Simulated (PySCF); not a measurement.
C6H4BF3.
Structure used (PBE0-D3(BJ)/def2-SVP), in Å, numbered top down from 1:
```xyz
14
C6H4BF3 angstrom
F      0.571   -3.249   -0.099
B      0.472   -2.193   -0.888
F      0.646   -2.392   -2.182
C      0.168   -0.781   -0.327
C      0.074    0.323   -1.189
C     -0.198    1.592   -0.684
C     -0.380    1.777    0.686
C     -0.286    0.679    1.534
F     -0.461    0.856    2.842
C     -0.016   -0.592    1.050
H      0.216    0.181   -2.262
H     -0.270    2.449   -1.357
H     -0.594    2.760    1.110
H      0.049   -1.428    1.751
```

Computed at PBE0/pcSseg-1 (PySCF, non-relativistic), with Q(11B) = 0.04059 b: B2, 11B (I = 3/2): χzz = 3.389 MHz, η = 0.659.

(1) Find the zero-field quadrupole resonance frequencies of 11B at B2.

Answers

(1) From ν = (|χ|/2)√(1 + η²/3): ν = 1.813 MHz (three-coordinate boron).

In a crystal, neighbours and librations shift these lines. Geometry: PBE0-D3(BJ)/def2-SVP; no solvent, vibrations or thermal averaging. A larger basis could move these couplings by a tenth or more.

The PBE0/pcSseg-1 NMR shielding run behind this (14 atoms in its input) took 32 s of wall time on one thread of Arm Neoverse V1, with a peak memory of 1 GiB. The host was shared with other jobs, which can slow a run.
